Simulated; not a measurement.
Gas-phase electronic energies from the program, PBE0-D4/def2-TZVP geometries. CCSD(T)/CBS adds triple-zeta CCSD(T) − MP2 to the extrapolated MP2 energy (def2 sets, frozen cores). Functionals use def2-TZVPP. B3LYP here is the variant with VWN-RPA as its local correlation; programs differ in this. Scalar relativity is left out up to krypton. One conformer a species, not always the lowest.

Consider the redistribution: `C=[CH][Zn][SiH3]` + `CN([SiH2]O)[SiH2]Cl` → `O[SiH2][Zn][SiH3]` + `C=CN(C)[SiH2]Cl`.

| level | ΔE (kJ/mol) | difference from CCSD(T)/CBS |
| --- | --- | --- |
| r2SCAN-D4 | 63.2 | -13.6 |
| B3LYP-D4 | 65.0 | -11.8 |
| B2PLYP | 71.7 | -5.1 |
| PBE | 43.9 | -32.9 |
| PBE0 | 51.8 | -25.0 |
| HF/def2-TZVPP | 78.5 | 1.7 |
| HF/def2-QZVPP | 79.7 | 2.9 |
| MP2/def2-QZVPP | 85.7 | 8.9 |
| SCS-MP2/def2-QZVPP | 85.2 | 8.4 |
| MP2/CBS(def2) | 83.4 | 6.6 |
| CCSD(T)/CBS | 76.8 | 0 |

Largest T1 diagnostic among the species: 0.014.

From PBE to PBE0 (25 % exact exchange), in def2-TZVPP and without D4, ΔE moves by +7.9 kJ/mol. The D4 term adds +5.7 kJ/mol with B3LYP and +3.0 kJ/mol with PBE0; it sums over pairs of atoms, weighted by their polarisabilities, and B3LYP, whose exchange is more repulsive, gets the larger term.

CCSD(T)/CBS has its own doubt, a few kJ/mol, so smaller differences from it don't rank the levels.

Wall-clock times of runs on species here: PBE0-D4/def2-TZVP vibrational analysis (2 runs), 1.9 to 2 min each. They ran on 2 to 4 threads of AMD EPYC 7R43 (where recorded), plus one NVIDIA H100 GPU for one of the runs. Some shared hosts and GPUs; development build.
